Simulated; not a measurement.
Reactions of C$_{2}$H$_{8}$O$_{3}$Si$_{2}$ (`O[SiH2]C=C[SiH](O)O`).

Gas-phase electronic energies from the program, PBE0-D4/def2-TZVP geometries. CCSD(T)/CBS is the MP2 limit (def2-TZVPP, def2-QZVPP) plus CCSD(T) − MP2 in def2-TZVPP, frozen cores. This one scheme is used for every species. Double bonds are as drawn, so ΔE can hold a change between cis and trans. Functionals use def2-TZVPP. For Ge outer-core shells are correlated without core-valence functions, which leaves a few kJ/mol of doubt a bond. Scalar relativity is left out up to krypton. Each species was taken in one conformer, which may not be the lowest.

```
                                                                                              reaction  PBE0-D4 (kJ/mol)  B2PLYP (kJ/mol)  CCSD/CBS(def2) (kJ/mol)  PBE-D4 (kJ/mol)
                   `O[SiH2]/C=C\[SiH](O)O` + `N[SiH2][AlH2]` → `O[SiH2]N[SiH2][AlH2]` + `C=C[SiH](O)O`               -66              -76                      -78              -62
                         `O[SiH2]/C=C\[SiH](O)O` + `N[SiH](F)F` → `O[SiH](O)N[SiH](F)F` + `C=C[SiH2]O`               -66              -73                      -77              -60
                                           `O[SiH2]/C=C\[SiH](O)O` + H₂S → `O[SiH](O)S` + `C=C[SiH2]O`               -56              -59                      -59              -54
`O[SiH2]/C=C\[SiH](O)O` + `[SiH3][SiH2][S][GeH3]` → `O[SiH2]S[SiH2][SiH3]` + `O[SiH](O)/C=[CH]\[GeH3]`                 3                2                       -1                3
               `O[SiH2]/C=C\[SiH](O)O` + `[SiH3]O[SiH2]S` → `O[SiH2]O[SiH2]S` + `O[SiH](O)/C=C/[SiH3]`               -18              -20                      -21              -17
```

Q: Give the CCSD(T)/CBS values in the same order. (An estimate is asked.)

A: The calculation gave: -75, -74, -57, -1, -20 kJ/mol.

Largest T1 diagnostic: 0.012, for `O[SiH2]S[SiH2][SiH3]`.

Wall-clock times of runs on species here (3 to 15 atoms): PBE-D4/def2-TZVPP single point (15 runs), 0.2 to 63 s each on 2 to 4 threads, plus one NVIDIA H100 GPU for 4 of the runs; PBE0-D4/def2-TZVP vibrational analysis (8 runs), 2.9 s to 5.7 min each on 2 to 4 threads. They ran on various AMD EPYC, Arm Neoverse and Intel Xeon processors (where recorded). Some hosts and some GPUs were shared, and the program was a development build.
